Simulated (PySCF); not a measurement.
C4H6F2. Atoms are numbered in the order given.

```xyz
12

C     -2.6983     0.4721    -0.2404
C     -1.2262     0.5471     0.0154
C     -0.3099    -0.2675    -0.5146
C      1.1570    -0.1657    -0.2362
F      1.4244     0.7784     0.7063
F      1.6277    -1.3623     0.2268
H     -3.2511     0.3177     0.7023
H     -2.9565    -0.3452    -0.9303
H     -3.0719     1.4189    -0.6675
H     -0.8806     1.3346     0.6945
H     -0.5901    -1.0727    -1.2029
H      1.7456     0.0864    -1.1387
```

The structure is a stationary point at B3LYP-D3(BJ)/def2-SVP. Other conformers were not sampled.

Vertical ionisation energy (IE) and electron affinity (EA) in eV. Rows of orbital energies are one-electron estimates. Where ΔSCF, EOM or ADC give a negative EA the extra electron is unbound and the value depends on the basis.

```
level                                         IE    EA
------------------------------------------  ----  ----
−ε(HOMO), −ε(LUMO), PBE0/def2-TZVP (PySCF)  7.80  0.22
−ε(HOMO), −ε(LUMO), PBE/def2-TZVP (PySCF)   6.65  1.25
```
